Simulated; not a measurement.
Results of a calculation; reference values are marked as such.
Species: the rutherfordium ion Rf3+. Configuration: [Rn] 5f14 7s1.

Level of theory: scalar-relativistic Kohn-Sham, r2SCAN, spin-polarised, spherical densities, finite nucleus; open shells are filled with parallel spins first (spin-orbit coupling, left out, can overturn this in heavy ions); meta-GGA in the generalised Kohn-Sham scheme; Fermi nuclear charge, rms radius 5.95 fm (estimated from 0.836 A^(1/3) + 0.57 fm) (a radial shooting solver on a logarithmic mesh with Libxc functionals).

Energy parts (eV):
| part | energy |
|---|---|
| total | -1046660.31 |
| kinetic | 1309202.73 |
| electron-nucleus | -2718736.57 |
| Hartree | 378976.48 |
| exchange-correlation | -16102.95 |

Orbitals (lengths in bohr, moments of r in powers of bohr; <r^-3> diverges for s and p1/2; r(max) is where P^2 peaks):
orbital  occ.  eigenvalue (eV)  <r^-3>    r(max)   <1/r>      <r>
1s up       1        -157837.3       -  0.006350   156.3  0.01124
1s down     1        -157837.3       -  0.006350   156.3  0.01124
2s up       1        -31080.81       -   0.03946   36.95  0.04711
2s down     1        -31080.80       -   0.03946   36.95  0.04711
2p up       3        -24492.83   81720   0.03520   28.36  0.04576
2p down     3        -24492.83   81720   0.03520   28.36  0.04576
3s up       1        -8183.598       -    0.1129   13.41   0.1221
3s down     1        -8183.593       -    0.1129   13.41   0.1221
3p up       3        -6398.817   20870    0.1190   11.06   0.1294
3p down     3        -6398.812   20870    0.1190   11.06   0.1294
3d up       5        -5135.418    2027   0.09809   10.07   0.1187
3d down     5        -5135.411    2027   0.09809   10.07   0.1187
4s up       1        -2260.239       -    0.2502   5.873   0.2614
4s down     1        -2260.219       -    0.2502   5.873   0.2614
4p up       3        -1679.219    5852    0.2737   4.971   0.2872
4p down     3        -1679.196    5852    0.2737   4.971   0.2872
4d up       5        -1195.301   530.7    0.2762   4.470   0.2967
4d down     5        -1195.276   530.8    0.2762   4.470   0.2967
4f up       7        -719.5219   123.2    0.2353   4.122   0.2851
4f down     7        -719.5015   123.2    0.2353   4.122   0.2851
5s up       1        -557.9785       -    0.5064   2.726   0.5272
5s down     1        -557.9577       -    0.5064   2.726   0.5272
5p up       3        -370.7284    1539    0.5701   2.293   0.6009
5p down     3        -370.7088    1539    0.5701   2.293   0.6008
5d up       5        -201.3979   119.6    0.6318   1.939   0.6888
5d down     5        -201.3600   119.6    0.6318   1.939   0.6887
5f up       7         -46.4148   16.51    0.7401   1.415   0.9320
5f down     7         -46.3267   16.55    0.7398   1.417   0.9298
6s up       1        -107.2645       -     1.049   1.173    1.141
6s down     1        -107.2600       -     1.049   1.172    1.141
6p up       3         -62.3938   248.1     1.276  0.9023    1.435
6p down     3         -62.2920   250.6     1.276  0.9071    1.425
7s up       1         -28.4960       -     2.499  0.4646    2.715
7s down     0         -26.2041       -     2.471  0.4679    2.724

The highest occupied level is 7s up at -28.496 eV. Spin moment in Bohr magnetons: 1. The spin density at the nucleus is 844.0 e/bohr^3 (1s 3.6, 2s 1.1, 3s 0.9, 4s 0.1, 5s 2.3, 6s 9.6, 7s 826.5). Summed over all electrons, <r^2> = 51.17 bohr^2, which gives a Langevin (diamagnetic) susceptibility term of -40.5 x 10^-6 cm^3/mol.

The calculation behind this took 0.41 s of wall time on one thread (processor not recorded).
